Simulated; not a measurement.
Values are calculated unless marked as measured or tabulated.
Kinetic energies: the exact non-interacting value of the Kohn-Sham orbitals and orbital-free approximations, as 100 (|E| - |E exact|)/|E exact|, negative where the magnitude is too small. Species: Zn2+ [Ar] 3d10; Yb [Xe] 4f14 6s2; Po74+ [Ne]; Re+ [Xe] 4f14 5d5 6s1. Code: a radial shooting solver on a logarithmic mesh with Libxc functionals. Model: non-relativistic Kohn-Sham, LDA (Slater exchange, Perdew-Wang correlation), spin-polarised, spherical densities, point nucleus. Every spin shell is full or empty, so the densities are truly spherical. Functionals are evaluated on that one density, not self-consistently.

functional          Zn2+       Yb    Po74+      Re+
exact (hartree)  1773.69  13382.8  13379.7  15774.5
Thomas-Fermi       -6.36    -4.89    -5.83    -4.75
von Weizsacker    -50.69   -62.95   -45.19   -63.82
TF + vW           +42.94   +32.16   +48.98   +31.43
TF + vW/9          -0.89    -0.78    +0.26    -0.73
TF + vW/5          +3.50    +2.52    +5.13    +2.49
revAPBEK           +0.20    +0.12    +1.25    +0.15
Perdew 92          -0.87    -0.77    +0.27    -0.72
PG1               +18.46   +13.00   +23.13   +12.68
DePristo-Kress     -0.21    -0.26    +0.92    -0.23

Cost: 4 timed runs behind this needed 0.13 to 0.45 s of wall time each, on one thread (processor not recorded).
